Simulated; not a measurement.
The lawrencium ion Lr22+, 81 electrons, occupied as [Hg] 5f1.

Calculated with a radial shooting solver on a logarithmic mesh with Libxc functionals: scalar-relativistic Kohn-Sham, BLYP, spin-polarised, spherical densities, finite nucleus; open shells are filled with parallel spins first (spin-orbit coupling, left out, can overturn this in heavy ions); Fermi nuclear charge, rms radius 5.95 fm (estimated from 0.836 A^(1/3) + 0.57 fm).

Energy parts (eV):
total: -1015715.25
kinetic: 1263855.59
electron-nucleus: -2590767.87
Hartree: 326462.18
exchange-correlation: -15265.15

Orbitals (lengths in bohr, moments of r in powers of bohr):
orbital  occ.  eigenvalue (eV)       <r^4>
1s down     1        -154296.1   1.044e-07
1s up       1        -154296.1   1.044e-07
2s up       1        -30625.45  0.00001345
2s down     1        -30625.44  0.00001345
2p up       3        -24371.72  0.00001404
2p down     3        -24371.71  0.00001404
3s up       1        -8401.915   0.0004729
3s down     1        -8401.615   0.0004728
3p up       3        -6708.356   0.0006247
3p down     3        -6708.033   0.0006247
3d up       5        -5490.202   0.0004919
3d down     5        -5489.944   0.0004919
4s up       1        -2660.163    0.008983
4s down     1        -2659.982    0.008982
4p up       3        -2107.968     0.01333
4p down     3        -2107.814     0.01332
4d up       5        -1642.964     0.01615
4d down     5        -1642.784     0.01614
4f up       7        -1184.158     0.01546
4f down     7        -1183.871     0.01545
5s up       1        -1009.111      0.1298
5s down     1        -1008.202      0.1296
5p up       3        -822.5822      0.2070
5p down     3        -821.4791      0.2067
5d up       5        -650.5079      0.3176
5d down     5        -649.3092      0.3175
6s up       1        -499.8971       1.352
6s down     1        -498.9001       1.356
5f up       1        -482.5552      0.5300
5f down     0        -481.3334      0.5308
6p up       0        -428.7678       2.124
6p down     0        -427.9434       2.132
7s up       0        -305.1402       8.851
7s down     0        -304.7741       8.887

The highest occupied level is 5f up at -482.56 eV. For comparison, the ionisation energy in NIST's Atomic Spectra Database is 510 eV (theoretical). In exact Kohn-Sham theory the highest level is minus the ionisation energy, but local and semilocal functionals leave it too shallow, through self-interaction and a potential that decays too fast; potentials with the right tail come closer. Summed over all electrons, <r^2> = 13.74 bohr^2, which gives a Langevin (diamagnetic) susceptibility term of -10.9 x 10^-6 cm^3/mol. The spin density at the nucleus is -18.39 e/bohr^3 (1s 0.13, 2s -2.03, 3s -13.12, 4s 11.14, 5s -37.21, 6s 22.70).

Timing: the run behind this took 0.32 s (wall time) on one thread (processor not recorded).
